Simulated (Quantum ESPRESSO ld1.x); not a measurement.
Results of a calculation; reference values are marked as such.
Question: All-electron atom: Md XL in [Kr] 4d10 4f14 5s2. Level of theory: Dirac Kohn-Sham, relativistic LDA (MacDonald-Vosko exchange, VWN5 correlation), spin-unpolarised, spherical densities, point nucleus (ld1.x of Quantum ESPRESSO 7.5). Some entries of the table are withheld. Estimate them.

orbital  occ.  eigenvalue (eV)  r(max) (bohr)  <r> (bohr)
1s1/2       2      -146394.082       0.006788     0.01184
2s1/2       2       -29473.334            (1)         (2)
2p1/2       2       -28534.749        0.02908     0.03897
2p3/2       4       -22466.827        0.03922     0.05045
3s1/2       2        -8629.847         0.1190      0.1274
3p1/2       2        -8209.279         0.1095         (3)
3p3/2       4        -6768.101         0.1293         (4)
3d3/2       4        -6139.733        0.09849      0.1194
3d5/2       6        -5862.736         0.1036      0.1252
4s1/2       2        -3230.125         0.2623      0.2722
4p1/2       2        -3035.891         0.2573      0.2687
4p3/2       4        -2630.729         0.2938      0.3057
4d3/2       4        -2333.268         0.2792      0.2971
4d5/2       6        -2259.916         0.2891      0.3072
4f5/2       6        -1868.598         0.2381         (5)
4f7/2       8        -1847.283         0.2423         (6)
5s1/2       2        -1610.791         0.5103      0.5113

Answer: 
(1) 2s1/2 r(max) (bohr): 0.04195
(2) 2s1/2 <r> (bohr): 0.04877
(3) 3p1/2 <r> (bohr): 0.1190
(4) 3p3/2 <r> (bohr): 0.1394
(5) 4f5/2 <r> (bohr): 0.2853
(6) 4f7/2 <r> (bohr): 0.2900

Run time: the calculation behind this took 0.76 s on one thread of Intel Xeon at 2.6 GHz. The host was shared, so the time is rough.
